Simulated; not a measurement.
The numbers below are computed, except where a source is named.
Q: Species: Cf XLVIII. Configuration: [Kr] 4d10 4f5. Code: a radial shooting solver on a logarithmic mesh with Libxc functionals. Model: Dirac Kohn-Sham, BLYP, spin-unpolarised, spherical densities, finite nucleus; open shells fill j = l - 1/2 first; Fermi nuclear charge, rms radius 5.84 fm (estimated from 0.836 A^(1/3) + 0.57 fm).

Spin-orbit splittings of the eigenvalues, e(l+1/2) - e(l-1/2), with zeta = 2 splitting/(2l+1) and mean radii in bohr:

shell  occ.  splitting (eV)  zeta (eV)  <r> j=l-1/2  <r> j=l+1/2
2p        6            5270       3513      0.04099      0.05207
3p        6               ?          ?       0.1244       0.1437
3d       10           244.1      97.65       0.1234       0.1290
4p        6           376.9      251.3       0.2729       0.3047
4d       10           71.97      28.79       0.2940       0.3026
4f        5           21.82      6.233       0.2761       0.2799

Estimate the 3p splitting.

A: 1248 eV (zeta = 831.9 eV).

Run time: the calculation behind this took 0.1 s (wall time) on one thread (processor not recorded).
